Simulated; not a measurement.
Consider the formal exchange of groups at the Se–C bond: `[F][Zn][CH2][SeH]` + `C#C` → `C#C[SeH]` + `[CH3][Zn][F]`.

Calculated with an electronic-structure code (gas phase, PBE0-D4/def2-TZVP geometries, no zero-point term in ΔE). CCSD(T)/CBS adds triple-zeta CCSD(T) − MP2 to the extrapolated MP2 energy (def2 sets, frozen cores). This one scheme is used for every species. DFT in def2-TZVPP. B3LYP here is the variant with VWN-RPA as its local correlation; programs differ in this. HSE06 is defined as in plane-wave codes. For Se outer-core shells are correlated without core-valence functions, which leaves a few kJ/mol of doubt a bond. Scalar relativity is left out up to krypton. One conformer a species, not always the lowest.

| level | ΔE (kJ/mol) | difference from CCSD(T)/CBS |
| --- | --- | --- |
| revPBE-D4 | -21.5 | -11.3 |
| B3LYP-D4 | -18.5 | -8.3 |
| BHLYP-D4 | -14.4 | -4.2 |
| CAM-B3LYP-D4 | -18.0 | -7.8 |
| ωB97M-V | -14.7 | -4.5 |
| B2PLYP | -18.3 | -8.1 |
| BLYP | -23.4 | -13.2 |
| B3LYP | -21.0 | -10.8 |
| r2SCANh | -20.4 | -10.2 |
| HSE06 | -21.1 | -10.9 |
| BHLYP | -17.1 | -6.9 |
| CAM-B3LYP | -19.4 | -9.2 |
| MP2/def2-SVP | -15.3 | -5.1 |
| CCSD(T)/def2-SVP | -13.6 | -3.4 |
| CCSD/def2-TZVPP | -12.6 | -2.4 |
| SCS-MP2/def2-QZVPP | -13.7 | -3.5 |
| CCSD(T)/CBS | -10.2 | 0 |

Largest T1 diagnostic among the species: 0.016.

From PBE to PBE0 (25 % exact exchange), in def2-TZVPP and without D4, ΔE moves by +3.6 kJ/mol. In def2-TZVPP, CCSD(T) changes the Hartree–Fock value by −4.1 kJ/mol (the triples alone add −0.8 kJ/mol) and MP2 changes it by −7.9 kJ/mol. At CCSD(T), def2-SVP lies −3.4 kJ/mol from the extrapolated value and def2-TZVPP −3.3 kJ/mol.

CCSD(T)/CBS has its own doubt, a few kJ/mol and more with outer-core shells, so smaller differences from it don't rank the levels.

Wall-clock times of runs on species here (4 to 7 atoms): revPBE-D4/def2-TZVPP single point (4 runs), 0.3 to 2.4 s each; BHLYP-D4/def2-TZVPP single point (4 runs), 0.4 to 3.9 s each; PBE0-D4/def2-TZVP relaxation (4 runs), 2.4 to 33 s each; PBE0-D4/def2-TZVP vibrational analysis (4 runs), 6 s to 2.5 min each. They ran on 2 to 4 threads of AMD EPYC 7B13 or Intel Xeon 6975P-C (where recorded). Some hosts were shared with other jobs. The program was a development build.
